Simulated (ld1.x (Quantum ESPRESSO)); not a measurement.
Building the TM potential for magnesium (Mg) (PBE, scalar-relativistic).

The input file (ld1.x (Quantum ESPRESSO) 7.5):

```
&input
   title='Mg', zed=12., rel=1, dft='PBE', iswitch=3,
   config='[Ne] 3s1.5 3p0 3d-2',
   nld=3, rlderiv=2.40, eminld=-6.0, emaxld=5.0, deld=0.02
 /
 &inputp
   pseudotype=2, tm=.true., lloc=0,
   nlcc=.true., rcore=0.35,
   file_pseudopw='Mg.UPF', file_wfcaegen='ae.wfc', file_wfcncgen='nc.wfc', file_beta='beta', file_chi='chi'
 /
3
2P  2  1   6.00   0.00  0.55  0.55  0.0
3D  3  2  -2.00   0.40  2.05  2.05  0.0
3S  1  0   1.50   0.00  2.20  2.20  0.0
 &test
   configts(1)='2p6 3s1.5 3p0'
 /
```

Command:

```bash
ld1.x < Mg.in > Mg.out
```

The program printed (shortened: banner, matrices, multipoles, cross overlaps and the repeated all-electron block are left out):

```
[... start of the log left out ...]
     s(2S/2S) =  1.000000  <r> =   0.6969  <r2> =    0.5850  r(max) =   0.5434
     s(2P/2P) =  1.000000  <r> =   0.6887  <r2> =    0.6097  r(max) =   0.4796
     s(3S/3S) =  1.000000  <r> =   2.9549  <r2> =   10.1445  r(max) =   2.4660
     s(3P/3P) =  1.000000  <r> =   3.8914  <r2> =   17.8111  r(max) =   3.1271

     ------------------------ End of All-electron run ------------------------

     --------------------- Generating NC pseudopotential ---------------------

      Generating local pot.: lloc=0, matching radius rcloc =   2.2000

      Computing core charge for nlcc:

       r > 0.35 : true rho core
       r < 0.35 : rho core = a sin(br)/r    a=   6.56  b=   4.84

      Integrated core pseudo-charge :   2.19

      Wfc   2P  rcut= 0.543  Using Troullier-Martins method

      Wfc   3D  rcut= 2.044  Using Troullier-Martins method

     ------------------- End of pseudopotential generation -------------------

     Computing logarithmic derivative in   2.39017

       Warning: n=2, l=1 expected 0 nodes, found 1
       Setting wfc to zero for this iteration
       (This warning will only be printed once per wavefunction)

 %%%%%%%%%%%%%%%%%%%%%%%%%%%%%%%%%%%%%%%%%%%%%%%%%%%%%%%%%%%%%%%%%%%%%%%%%%%%%%
     Error in routine run_pseudo (1):
     Errors in PS-KS equation
 %%%%%%%%%%%%%%%%%%%%%%%%%%%%%%%%%%%%%%%%%%%%%%%%%%%%%%%%%%%%%%%%%%%%%%%%%%%%%%

     stopping ...
```

The run stopped because the pseudo-atom solver did not find the valence states with the expected number of nodes, which is the usual sign of a ghost state.

The run took about 0.26 s on one core of a shared server CPU.
